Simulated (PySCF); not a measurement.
Isomers of C9H9ClO.

All values: PBE0/pcSseg-1 (PySCF) at GFN2-xTB geometries, gas phase, one conformer each.

**Question.** Rank by the lowest IAO charge on any atom, lowest value first.
A. `[CH3:1][c:2]1[cH:3][cH:4][c:5]([C:6](=[O:7])[Cl:8])[cH:9][c:10]1[CH3:11]` with C4–C5–C6–O7 180°
B. `[O:1]=[C:2]([Cl:3])[CH2:4][CH2:5][c:6]1[cH:7][cH:8][cH:9][cH:10][cH:11]1` with O1–C2–C4–C5 14°, C2–C4–C5–C6 72°, C4–C5–C6–C7 75° (3-phenylpropionyl chloride)
C. `[CH3:1][CH2:2][c:3]1[cH:4][cH:5][c:6]([C:7](=[O:8])[Cl:9])[cH:10][cH:11]1` with C1–C2–C3–C4 89°, C5–C6–C7–O8 -1°

**Answer.** A (-0.426 e), C (-0.411 e), B (-0.345 e).

All values together:

```tsv
SMILES	μ (D)	HOMO (eV)	LUMO (eV)	lowest IAO charge (e)	highest IAO charge (e)	lowest Hirshfeld charge (e)	highest Hirshfeld charge (e)
CCc1ccc(C(=O)Cl)cc1	4.87	-7.77	-2.09	-0.411 (C)	+0.357 (C)	-0.204 (O)	+0.171 (C)
O=C(Cl)CCc1ccccc1	2.69	-7.27	-1.02	-0.345 (O)	+0.378 (C)	-0.181 (O)	+0.193 (C)
Cc1ccc(C(=O)Cl)cc1C	5.09	-7.57	-2.02	-0.426 (C)	+0.357 (C)	-0.205 (O)	+0.171 (C)
Cc1ccc(C)c(C(=O)Cl)c1	4.16	-7.36	-2.07	-0.427 (C)	+0.355 (C)	-0.183 (O)	+0.175 (C)
Cc1ccc(C(=O)Cl)c(C)c1	4.64	-7.59	-2.01	-0.428 (C)	+0.354 (C)	-0.186 (O)	+0.173 (C)
```

Conformers: `[CH3:1][CH2:2][c:3]1[cH:4][cH:5][c:6]([C:7](=[O:8])[Cl:9])[cH:10][cH:11]1` with C1–C2–C3–C4 89°, C5–C6–C7–O8 -1°; `[O:1]=[C:2]([Cl:3])[CH2:4][CH2:5][c:6]1[cH:7][cH:8][cH:9][cH:10][cH:11]1` with O1–C2–C4–C5 14°, C2–C4–C5–C6 72°, C4–C5–C6–C7 75°; `[CH3:1][c:2]1[cH:3][cH:4][c:5]([C:6](=[O:7])[Cl:8])[cH:9][c:10]1[CH3:11]` with C4–C5–C6–O7 180°; `[CH3:1][c:2]1[cH:3][cH:4][c:5]([CH3:6])[c:7]([C:8](=[O:9])[Cl:10])[cH:11]1` with C5–C7–C8–O9 11°; `[CH3:1][c:2]1[cH:3][cH:4][c:5]([C:6](=[O:7])[Cl:8])[c:9]([CH3:10])[cH:11]1` with C4–C5–C6–O7 174°.

Cost: 5 timed runs behind this (PBE0/pcSseg-1 NMR shielding; inputs of 20 atoms) took 50 s to 2.6 min of wall time each (median 60 s), on one thread of various Arm Neoverse and Intel Xeon processors (where recorded). Some hosts were shared with other jobs, which can slow a run.
